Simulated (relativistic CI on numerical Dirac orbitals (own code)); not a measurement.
# Slater and spin-orbit integrals, Bk LII

Computed by Dirac-Coulomb-Breit CI, separate exchange-only KLI orbitals for each configuration, model QED (radiative potential, 1s self-energy scaled to tabulated hydrogen-like ionisation energies), unscaled Slater integrals (own radial code, finite nucleus).

Slater integrals F^k, G^k are unscaled and averaged over j, outside the closed core [Ar] 3d10; ζ comes from projecting the Hamiltonian with its Breit term on Σ l·s of the shell.

- 4s2.4p6.4d9.4f: ζ(4d) = 229170, F^2(4d,4f) = 341670, F^4(4d,4f) = 221440, G^1(4d,4f) = 336420, G^3(4d,4f) = 236130, G^5(4d,4f) = 174760, ζ(4f) = 48631 cm⁻¹; <r>(4d) = 0.2949, <r^2>(4d) = 0.09963, <r>(4f) = 0.2718, <r^2>(4f) = 0.08358 (bohr units).
- 4s2.4p5.4d10.4f: ζ(4p) = 1.993e+06, F^2(4p,4f) = 347180, G^2(4p,4f) = 268190, G^4(4p,4f) = 198580, ζ(4f) = 48491 cm⁻¹; <r>(4p) = 0.2923, <r^2>(4p) = 0.09721, <r>(4f) = 0.2718, <r^2>(4f) = 0.0836 (bohr units).
- 4s.4p6.4d10.4f: G^3(4s,4f) = 248760, ζ(4f) = 48901 cm⁻¹; <r>(4s) = 0.2772, <r^2>(4s) = 0.08675, <r>(4f) = 0.2717, <r^2>(4f) = 0.08352 (bohr units).

Averages of the first 10 configurations, taken without configuration mixing, which lowers the lowest level and can move excited configurations by several eV; other configurations of the list can lie among them:

| Configuration | Parity | States | Average energy above the lowest level (eV) |
| --- | --- | --- | --- |
| 4s2.4p6.4d10 | even | 1 | 0.1 |
| 4s2.4p6.4d9.4f | odd | 140 | 358.0 |
| 4s2.4p5.4d10.4f | even | 84 | 811.1 |
| 4s.4p6.4d10.4f | odd | 28 | 1242.7 |
| 4s2.4p6.4d9.5s | even | 20 | 908.6 |
| 4s2.4p6.4d9.5p | odd | 60 | 1093.4 |
| 4s2.4p6.4d9.5d | even | 100 | 1289.3 |
| 4s2.4p5.4d10.5s | odd | 12 | 1362.9 |
| 4p6.4d10.4f2 | even | 91 | 2489.4 |
| 4p6.4d9.4f3 | odd | 3640 | 2848.5 |

The run behind this needed 1.7 s of wall time on one thread of Intel Xeon 6975P-C (Granite Rapids). The host was shared, so the time is rough.
